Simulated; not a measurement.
Reactions of C₄H₈S (`C=CCCS`).

Program: an electronic-structure code. Geometries: PBE0-D4/def2-TZVP. ΔE: electronic, gas phase. CBS: MP2 limit from def2 TZ/QZ plus the TZ coupled-cluster correction, frozen cores. This one scheme is used for every species. Each species was taken in one conformer, which may not be the lowest.

**Question.** Order these by ΔE at CCSD(T)/CBS, lowest first. (Best estimate.)
A. `C=CCCS` + `NBO` → `OBNCS` + `C=CC`
B. `C=CCCS` + H₂S → `SCCS` + `C=C`
C. `C=CCCS` + `O[SiH2]S` → `SCO[SiH2]S` + `C=CC`
D. `C=CCCS` + `N[SiH](N)F` → `C=C[Si](N)(N)F` + `CCS`
E. `C=CCCS` + `[SiH3]N[SiH2]Cl` → `C=CN([SiH3])[SiH2]Cl` + `CCS`

**Answer.** D (-9.3 kcal/mol), B (+3.8 kcal/mol), E (+6.1 kcal/mol), A (+8.2 kcal/mol), C (+10.8 kcal/mol).

Largest T1 diagnostic: 0.012, for `OBNCS`.

Wall times of runs on species here: PBE0-D4/def2-TZVP vibrational analysis (8 runs), 2.9 s to 1.9 min each. They ran on 2 to 4 threads of various AMD EPYC and Intel Xeon processors (where recorded). Some shared hosts; development build.
